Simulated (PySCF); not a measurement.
Constitutional and geometric isomers with formula C3H8Si. Isolated molecules, 0 K electronic values unless said otherwise. One relaxed conformer stands for each flexible species; it need not be the lowest. Strings in code marks are SMILES.

Method: ωB97X-D3(BJ)/def2-TZVP // PBE0-D3(BJ)/def2-TZVP in PySCF. All candidates: neutral, multiplicity 1. Excitations are Tamm–Dancoff values on a coarser integration grid. The basis has no diffuse functions, so Rydberg states are missing or too high.

| Item | Result |
|---|---|
| brightest of the four lowest singlets (TDA) | 7.51 eV |
| HOMO–LUMO gap | 11.91 eV |
| dipole moment | 1.36 D |

Name which member has these values.
A. `C/C=C\[SiH3]`
B. `C/C=C/[SiH3]`
C. `C/C=[SiH]/C`
D. `C[SiH]1CC1`

B, `C/C=C/[SiH3]`. The others give `C/C=C\[SiH3]`: 7.18 eV, 11.61 eV, 1.25 D; `C/C=[SiH]/C`: 5.45 eV, 9.51 eV, 1.38 D; `C[SiH]1CC1`: 7.13 eV, 11.79 eV, 0.89 D
